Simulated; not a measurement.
C2H8SSi2 can be A, `C[SiH]([SiH3])C=S`, or B, `C=C(S)[SiH2][SiH3]`.

Computed with an electronic-structure code on PBE0-D4/def2-TZVP structures; ΔE is electronic, products minus reactants. CCSD(T)/CBS adds triple-zeta CCSD(T) − MP2 to the extrapolated MP2 energy (def2 sets, frozen cores). Functionals use def2-TZVPP. B3LYP here is the variant with VWN-RPA as its local correlation; programs differ in this. Each species was taken in one conformer, which may not be the lowest.

Task: Which isomer does CCSD(T)/CBS put lower? Give the gap. (Best estimate.)

Result: The calculation gave: A, by 29.7 kJ/mol.

Task: Give E(B) − E(A) in kJ/mol with ωB97M-V, B2PLYP, MP2/def2-TZVPP, HF/def2-TZVPP, B3LYP, B3LYP-D4, CCSD(T)/def2-TZVPP. (Best estimate.)

Result: The calculation gave: ωB97M-V 28.1, B2PLYP 29.8, MP2/def2-TZVPP 30.5, HF/def2-TZVPP 21.6, B3LYP 27.8, B3LYP-D4 25.7, CCSD(T)/def2-TZVPP 30.2. None reverses the order clearly.

Largest T1 diagnostic: 0.015.

In def2-TZVPP, CCSD(T) changes the Hartree–Fock value by +8.6 kJ/mol (the triples alone add +1.6 kJ/mol) and MP2 changes it by +8.9 kJ/mol.

Wall times of runs on species here (13 atoms): PBE0-D4/def2-TZVPP single point (2 runs), 3.9 to 5.5 s each; CCSD(T)/def2-TZVPP single point (2 runs), 3.5 to 4.7 min each. They ran on 4 threads of Arm Neoverse V1 or Arm Neoverse V2. The hosts were shared, and the program was a development build.
